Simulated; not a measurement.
Consider the ligand exchange at the Si–C bond: `F[SiH2]C[SiH2]Cl` + `OC(O)F` → `OC(F)O[SiH2]F` + `C[SiH2]Cl`.

Calculated with an electronic-structure code (gas phase, PBE0-D4/def2-TZVP geometries, no zero-point term in ΔE). CCSD(T)/CBS is the MP2 limit (def2-TZVPP, def2-QZVPP) plus CCSD(T) − MP2 in def2-TZVPP, frozen cores. DFT in def2-TZVPP. B3LYP here is the variant with VWN-RPA as its local correlation; programs differ in this. Each species was taken in one conformer, which may not be the lowest.

| level | ΔE (kJ/mol) |
| --- | --- |
| r2SCAN-D4 | -102.2 |
| PBE0-D4 | -93.4 |
| B3LYP-D4 | -105.6 |
| PBE | -92.9 |
| r2SCAN | -102.5 |
| B3LYP | -107.8 |
| CCSD(T)/def2-TZVPP | -101.3 |
| MP2/def2-QZVPP | -102.4 |

What does CCSD(T)/CBS give? (Estimate.)

Computed: -101.1 kJ/mol. The listed levels differ from it by -1.1, 7.7, -4.5, 8.2, -1.4, -6.7, -0.2, -1.3 kJ/mol.

Largest T1 diagnostic among the species: 0.012.

In def2-TZVPP, CCSD(T) changes the Hartree–Fock value by +16.4 kJ/mol (the triples alone add +1.9 kJ/mol) and MP2 changes it by +15.6 kJ/mol.

CCSD(T)/CBS has its own doubt, a few kJ/mol and more with outer-core shells, so smaller differences from it don't rank the levels.

Wall times of runs on species here (7 to 11 atoms): PBE0-D4/def2-TZVPP single point (4 runs), 2.1 to 3.2 s each; CCSD(T)/def2-TZVPP single point (4 runs), 33 s to 2.6 min each. They ran on 2 to 4 threads of various Arm Neoverse and Intel Xeon processors (where recorded). Some hosts were shared, so the times are rough. The program was a development build.
